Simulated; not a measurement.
Results of a calculation; reference values are marked as such.
The iridium ion Ir+, configuration [Xe] 4f14 5d7 6s1.

Code: a radial shooting solver on a logarithmic mesh with Libxc functionals. Model: Dirac Kohn-Sham, PBE, spin-unpolarised, spherical densities, point nucleus; open shells are shared between the two j in proportion to 2j + 1.

Energy parts (eV):
total: -485931.81
kinetic: 553956.51
electron-nucleus: -1219179.05
Hartree: 188778.96
exchange-correlation: -9488.23

Orbitals (lengths in bohr, moments of r in powers of bohr; <r^-3> diverges for s and p1/2):
orbital  occ.  eigenvalue (eV)  <r^-3>       <r^4>
1s1/2       2        -76029.55       -   4.807e-07
2s1/2       2        -13296.62       -  0.00007079
2p1/2       2        -12735.77       -  0.00004232
2p3/2       4        -11107.95   18750  0.00006394
3s1/2       2        -3116.036       -    0.002590
3p1/2       2        -2865.159       -    0.002270
3p3/2       4        -2508.728    4312    0.003079
3d3/2       4        -2090.603   750.2    0.002061
3d5/2       6        -2013.595   628.6    0.002260
4s1/2       2        -671.2534       -     0.05932
4p1/2       2        -565.4532       -     0.06396
4p3/2       4        -481.1587    1022     0.08634
4d3/2       4        -307.9425   157.9      0.1063
4d5/2       6        -292.2983   129.4      0.1166
4f5/2       6         -72.0431   25.73      0.2573
4f7/2       8         -68.9241   24.47      0.2739
5s1/2       2        -106.0578       -       1.692
5p1/2       2         -72.8825       -       2.499
5p3/2       4         -59.3148   161.3       3.608
5d3/2     2.8         -16.0934   13.26       18.71
5d5/2     4.2         -14.8274   10.44       22.19
6s1/2       1         -13.5693       -       105.8
6p1/2       0          -7.9511       -       280.7
6p3/2       0          -6.9488   11.80       403.4

The highest occupied level is 6s1/2 at -13.569 eV. Summed over all electrons, <r^2> = 52.47 bohr^2, which gives a Langevin (diamagnetic) susceptibility term of -41.6 x 10^-6 cm^3/mol. The density falls to 0.001 e/bohr^3 at r = 4.10 bohr.

The calculation behind this took 0.26 s (wall time) on one thread (processor not recorded).
